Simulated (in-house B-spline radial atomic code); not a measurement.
Inner levels of mendelevium as electrons are removed. A shift is the extra binding of the orbital against the neutral atom ([Rn] 5f5/2(6) 5f7/2(7) 7s2). The density at the nucleus is averaged over the nuclear charge. Computed with a radial B-spline atomic code at the basis-set limit: Dirac-Hartree-Fock, jj configuration that fills j = l - 1/2 first, finite nuclei.

A number in brackets counts the electrons of a j subshell.

| ion | configuration | shift of 1s1/2 (eV) | radius of 1s1/2 (bohr) | Σ<r²> (bohr²) | change of density at nucleus (bohr⁻³) |
| --- | --- | --- | --- | --- | --- |
| Md90+ | [Ne] 3s1 | 9967.83 | 0.011799 | 0.037828 | -349430 |
| Md91+ | [He] 2s2 2p6 | 10282.7 | 0.011798 | 0.021574 | -581791 |
| Md92+ | [He] 2s2 2p1/2(2) 2p3/2(3) | 10935.6 | 0.011793 | 0.018468 | -565913 |
| Md93+ | [He] 2s2 2p1/2(2) 2p3/2(2) | 11593.5 | 0.011789 | 0.01542 | -549870 |
| Md94+ | [He] 2s2 2p1/2(2) 2p3/2(1) | 12256.4 | 0.011784 | 0.012429 | -533659 |
| Md95+ | [He] 2s2 2p1/2(2) | 12924.3 | 0.01178 | 0.0094932 | -517281 |
| Md96+ | [He] 2s2 2p1/2(1) | 13836.5 | 0.011768 | 0.0076082 | -617476 |
| Md97+ | [He] 2s2 | 14758.1 | 0.011757 | 0.0057696 | -721119 |
| Md98+ | [He] 2s1 | 15486.2 | 0.011756 | 0.0030623 | -1.5931e+06 |
| Md99+ | 1s2 | 16218.9 | 0.01175 | 0.00039314 | -2.47859e+06 |
| Md100+ | 1s1 | 18463.7 | 0.011689 | 0.00019448 | -6.87896e+06 |

Timing: 12 timed runs behind this took 0.1 to 2.8 s of wall time each (median 0.17 s), on one thread (processor not recorded).
